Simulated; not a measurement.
Species: U2+. Configuration: [Rn] 5f4.

Method: Dirac Kohn-Sham, LDA (Slater exchange, Perdew-Wang correlation), spin-unpolarised, spherical densities, finite nucleus; open shells are shared between the two j in proportion to 2j + 1; Fermi nuclear charge, rms radius 5.8571 fm; computed with a radial shooting solver on a logarithmic mesh with Libxc functionals.

Energy parts (Ry):
| part | energy |
|---|---|
| total | -56100.3219 |
| kinetic | 68571.6918 |
| electron-nucleus | -144625.8410 |
| Hartree | 20882.1046 |
| exchange-correlation | -928.2772 |

Orbitals (lengths in bohr, moments of r in powers of bohr; r(90%) holds 90 % of the orbital's charge):
1s1/2: occ. 2; eigenvalue (Ry) -8494.232; r(90%) 0.0253
2s1/2: occ. 2; eigenvalue (Ry) -1587.211; r(90%) 0.0895
2p1/2: occ. 2; eigenvalue (Ry) -1532.659; r(90%) 0.0775
2p3/2: occ. 4; eigenvalue (Ry) -1251.690; r(90%) 0.0910
3s1/2: occ. 2; eigenvalue (Ry) -401.1119; r(90%) 0.218
3p1/2: occ. 2; eigenvalue (Ry) -375.8542; r(90%) 0.209
3p3/2: occ. 4; eigenvalue (Ry) -311.1322; r(90%) 0.235
3d3/2: occ. 4; eigenvalue (Ry) -270.3214; r(90%) 0.210
3d5/2: occ. 6; eigenvalue (Ry) -257.1732; r(90%) 0.217
4s1/2: occ. 2; eigenvalue (Ry) -102.5929; r(90%) 0.459
4p1/2: occ. 2; eigenvalue (Ry) -91.13922; r(90%) 0.462
4p3/2: occ. 4; eigenvalue (Ry) -74.24850; r(90%) 0.513
4d3/2: occ. 4; eigenvalue (Ry) -55.78235; r(90%) 0.521
4d5/2: occ. 6; eigenvalue (Ry) -52.67369; r(90%) 0.537
4f5/2: occ. 6; eigenvalue (Ry) -28.38166; r(90%) 0.546
4f7/2: occ. 8; eigenvalue (Ry) -27.57182; r(90%) 0.554
5s1/2: occ. 2; eigenvalue (Ry) -23.30921; r(90%) 0.944
5p1/2: occ. 2; eigenvalue (Ry) -18.84227; r(90%) 0.990
5p3/2: occ. 4; eigenvalue (Ry) -14.82798; r(90%) 1.10
5d3/2: occ. 4; eigenvalue (Ry) -8.25904; r(90%) 1.27
5d5/2: occ. 6; eigenvalue (Ry) -7.66696; r(90%) 1.31
5f5/2: occ. 1.71429; eigenvalue (Ry) -1.02356; r(90%) 2.52
5f7/2: occ. 2.28571; eigenvalue (Ry) -0.96651; r(90%) 2.62
6s1/2: occ. 2; eigenvalue (Ry) -4.26651; r(90%) 2.12
6p1/2: occ. 2; eigenvalue (Ry) -2.99511; r(90%) 2.41
6p3/2: occ. 4; eigenvalue (Ry) -2.36136; r(90%) 2.76

The highest occupied level is 5f7/2 at -13.150 eV. The density falls to 0.001 e/bohr^3 at r = 3.86 bohr.

Time and hardware: the calculation behind this took 0.23 s of wall time on one thread (processor not recorded).
